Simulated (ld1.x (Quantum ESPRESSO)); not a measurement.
# How hard is this nickel TM semilocal potential?

```json
{
  "Element": "Ni (Z = 28)",
  "Generator": "ld1.x (Quantum ESPRESSO) 7.5",
  "Type": "norm-conserving Troullier–Martins (semilocal form)",
  "Functional": "PBEsol",
  "Relativity": "scalar-relativistic",
  "Frozen core": "[Ne]",
  "Valence charge": "18",
  "Reference configuration": "3s2 3p6 3d8 4s1 4p0 (charge +1)",
  "Partial waves": "3s (bound): rc 0.75 bohr; 3d (bound): rc 1.05 bohr; 4f channel at 0.3 Ry: rc 0.80 bohr; 3p (bound): rc 1.00 bohr",
  "Local potential": "the p channel",
  "Core correction": "Bessel-smoothed model core inside 0.35 bohr"
}
```

Occupied shells without a wave of their own: 4s. They enter only through the test configuration that unscreens the potential, and ld1.x also counts them in the model core charge.

The pseudo-atom Hamiltonian at the reference potential is diagonalised in spherical Bessel functions j_l(qr) that vanish at 20 bohr, with q² up to the cutoff. All-electron valence levels (Ry): 3s -8.8118, 4s -0.9685, 3d -1.3196, 3p -5.9080, 4p -0.5531.

**Question.** How do the lowest levels (Ry) of each channel move with the cutoff, and are there ghosts?

**Answer.**

```
cutoff (Ry)     s #1     s #2     d #1     d #2     f #1     p #1     p #2     p #3  Σ f·Δε (mRy)
          8  -7.0476  -0.7814  -0.2400  -0.1247  -0.0509  -2.1156  -0.3282  -0.1097       35112.6
         18  -7.7242  -0.8851  -0.2539  -0.1416  -0.0509  -4.0237  -0.4434  -0.1376       22095.9
         35  -7.9257  -0.8962  -0.2838  -0.1630  -0.0509  -5.5157  -0.5270  -0.1555       12490.3
         55  -8.4464  -0.9377  -0.4035  -0.1912  -0.0509  -5.8596  -0.5505  -0.1604        8386.8
         90  -8.7570  -0.9688  -0.8994  -0.2117  -0.0509  -5.9068  -0.5551  -0.1613        3483.7
        140  -8.7759  -0.9715  -1.2772  -0.2167  -0.0509  -5.9077  -0.5551  -0.1613         415.2
        230  -8.8080  -0.9737  -1.3194  -0.2172  -0.0509  -5.9080  -0.5551  -0.1613           9.2
        400  -8.8116  -0.9741  -1.3196  -0.2172  -0.0509  -5.9080  -0.5551  -0.1613           0.0
```

Result: no extra level below or beside the all-electron valence levels (s, d, f, p tested); the semilocal form is local in each channel, so this says nothing of the separable form that plane-wave codes build from it; 10 mRy is reached at 230 Ry and 1 mRy at over 300 Ry.

ld1.x takes every shell without a wave as core, so the model core holds the 4s electrons as well and exchange and correlation see them twice. This cancels in the reference configuration, but the file is broken for other ones, and its errors say nothing about a proper core correction. Its largest configuration-test error is -536 meV.

Timing: the run behind this needed 4.3 s (wall time) on one thread (processor not recorded).
